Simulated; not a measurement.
Several settings on one geometry of Cu(AsH3)(SMe) (CH₆AsCuS) (that of the charge 0 singlet, PBE0-D4/def2-SVP). The program on 4 threads of Arm Neoverse V1 on a shared host; times are rough.

```xyz
10

Cu    0.289   -0.708    0.133
As    0.322   -0.784    2.425
H     1.108    0.237    3.217
H     0.868   -2.013    3.115
H    -0.961   -0.681    3.218
S     0.299   -0.736   -2.015
C    -0.375    0.910   -2.436
H    -1.402    1.051   -2.066
H    -0.401    0.990   -3.534
H     0.253    1.731   -2.057
```

Totals from different functionals, basis sets or treatments of relativity can't be compared as stabilities.

The 6-31G sets use Cartesian d functions. B3LYP takes the VWN-RPA correlation.

(1) Give the basis size and estimate the energy, ⟨S²⟩ and time of these runs.

```tsv
run	method	charge	state	further keys
1	RKS B3LYP5/cc-pVDZ	0	singlet	–
2	RKS BLYP-D3(BJ)-ATM/def2-TZVP	0	singlet	fitting: {mean_field: def2-universal-jkfit}; point_charges: [{charge: -1.00, position_ang: [4.027, -0.903, 0.752]}]; scf: {omitted_lower_state_checks: [starts]}; forces asked
3	RKS B3LYP-D3(BJ)/6-31G	0	singlet	scf: {omitted_lower_state_checks: [starts]}
```

## Answers

(1) 
```
run  functions  energy (Eh)  ⟨S²⟩  wall time
  1        132   -4316.1086     –      2.9 s
  2        197   -4316.5084     –      2.2 s
  3         92   -4315.7020     –      1.6 s
```
